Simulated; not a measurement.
Reactions of `[GeH3][CH]=[N][InH2]`.

Isolated molecules relaxed with PBE0-D4/def2-TZVP; ΔE leaves out vibrations. CCSD(T)/CBS is the MP2 limit (def2-TZVPP, def2-QZVPP) plus CCSD(T) − MP2 in def2-TZVPP, frozen cores. This one scheme is used for every species, atoms too. For atomizations the MP2-based limit and the directly extrapolated one differ by several kJ/mol either way, and by 10 to 25 for some Ge, Se and Sn compounds, so smaller differences from it don't rank the levels. Double bonds are as drawn, so ΔE can hold a change between cis and trans. DFT in def2-TZVPP. No spin–orbit coupling; open shells (•) take unrestricted orbitals. Spin–orbit coupling would lower the free atoms: a little for C; clearly for Ge; strongly for In. def2 core potentials past Kr. For Ga, Ge, In outer-core shells are correlated without core-valence functions, so the limit isn't a true one: a few kJ/mol of doubt a bond, and 10 to 20 or more in all where bonds break to atoms. Scalar relativity is left out up to krypton. One conformer a species, not always the lowest.

```csv
reaction,CCSD(T)/CBS(def2) (kJ/mol)
`[GeH3]/[CH]=[N]/[InH2]` + `C=CNC` → `C=C[N](C)[GeH3]` + `C=[N][InH2]`,?
`[GeH3]/[CH]=[N]/[InH2]` → C• + Ge• + 6 H• + In• + N•,?
`[GeH3]/[CH]=[N]/[InH2]` + ethylene → `C=C/C=[N]\[InH2]` + GeH₄,-33
`[GeH3]/[CH]=[N]/[InH2]` + `OCF` → `FC[O][GeH3]` + `C=[N][InH2]`,?
`[GeH3]/[CH]=[N]/[InH2]` + `[F][GeH2][SH]` → `[F][GeH2][S][GeH3]` + `C=[N][InH2]`,-68
`[GeH3]/[CH]=[N]/[InH2]` + `CCN[SiH2]Cl` → `CC[N]([GeH3])[SiH2]Cl` + `C=[N][InH2]`,-27
`[GeH3]/[CH]=[N]/[InH2]` + `O[SiH](F)F` → `F[SiH](F)[O][GeH3]` + `C=[N][InH2]`,-55
`[GeH3]/[CH]=[N]/[InH2]` + `[OH][GaH2]` → `[OH][GaH][GeH3]` + `C=[N][InH2]`,-57
`[GeH3]/[CH]=[N]/[InH2]` → `C=[N][InH2]` + `[GeH2]`,154
`[GeH3]/[CH]=[N]/[InH2]` + H₂ → `C=[N][InH2]` + GeH₄,-35
```

Q: Fill in the missing values. (Estimate.)

A: the program gave: `[GeH3]/[CH]=[N]/[InH2]` + `C=CNC` → `C=C[N](C)[GeH3]` + `C=[N][InH2]`: -28.9 kJ/mol; `[GeH3]/[CH]=[N]/[InH2]` → C• + Ge• + 6 H• + In• + N•: +2850.0 kJ/mol; `[GeH3]/[CH]=[N]/[InH2]` + `OCF` → `FC[O][GeH3]` + `C=[N][InH2]`: -38.1 kJ/mol.

Largest T1 diagnostic: 0.017, for `C=C/C=[N]\[InH2]`.

Wall-clock times of runs on species here (2 to 16 atoms): PBE0-D4/def2-TZVPP single point (19 runs), 0.05 to 5.5 s each on 2 to 4 threads, plus one NVIDIA H100 GPU for one of the runs; PBE0-D4/def2-TZVP vibrational analysis (19 runs), 0.15 s to 4.1 min each on 2 to 4 threads, plus one NVIDIA H100 GPU for one of the runs. They ran on various AMD EPYC, Arm Neoverse and Intel Xeon processors (where recorded). Some hosts and some GPUs were shared, so the times are rough. The program was a development build.
